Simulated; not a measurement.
Reactions of `O[SiH](O)[SiH2]F`.

Program: an electronic-structure code. Geometries: PBE0-D4/def2-TZVP. ΔE: electronic, gas phase. CCSD(T)/CBS adds triple-zeta CCSD(T) − MP2 to the extrapolated MP2 energy (def2 sets, frozen cores). This one scheme is used for every species. Open shells (•) are unrestricted, without spin–orbit coupling. Elements past krypton have def2 core potentials. For Ge, I outer-core shells are correlated without core-valence functions, which leaves a few kJ/mol of doubt a bond. Scalar relativity is left out up to krypton. Each species was taken in one conformer, which may not be the lowest.

```tsv
reaction	HF/CBS(def2) (kJ/mol)	CCSD(T)/CBS(def2) (kJ/mol)
`O[SiH](O)[SiH2]F` → `O[Si]O` + `F[SiH3]`	99	110
`O[SiH](O)[SiH2]F` + `[GeH3][I]` → `F[SiH2]I` + `O[SiH](O)[GeH3]`	-11	-29
`O[SiH](O)[SiH2]F` + `O[SiH2]S` → `O[SiH2]S[SiH](O)O` + `F[SiH3]`	-96	-101
`O[SiH](O)[SiH2]F` + `C=NC(=N)F` → `O[SiH](F)[SiH2]F` + `C=NC(=N)O`	-72	-71
`O[SiH](O)[SiH2]F` → `F[SiH2]`• + `O[SiH]O`•	246	341
`O[SiH](O)[SiH2]F` + NH₃ → `N[SiH](O)[SiH2]F` + H₂O	54	42
`O[SiH](O)[SiH2]F` + `N[SiH2][SiH3]` → `F[SiH2]N[SiH2][SiH3]` + `O[SiH2]O`	-116	-105
`O[SiH](O)[SiH2]F` + H₂S → `O[SiH](O)S` + `F[SiH3]`	-94	-87
`O[SiH](O)[SiH2]F` + `[SiH3][SiH2][GeH3]` → `O[SiH](O)[SiH2][SiH3]` + `F[SiH2][GeH3]`	-1	-2
`O[SiH](O)[SiH2]F` + `C[SiH](O)O` → `C[SiH](O)O[SiH](O)O` + `F[SiH3]`	-190	-166
```

Largest T1 diagnostic: 0.015, for `C=NC(=N)O`.

Wall times of runs on species here (3 to 15 atoms): PBE0-D4/def2-TZVP relaxation (26 runs), 0.6 to 95 s each on 2 to 4 threads, plus one NVIDIA H100 GPU for 2 of the runs; PBE0-D4/def2-TZVP vibrational analysis (20 runs), 0.8 s to 2.4 min each on 2 to 4 threads. They ran on various AMD EPYC, Arm Neoverse and Intel Xeon processors (where recorded). Some hosts and some GPUs were shared, and the program was a development build.
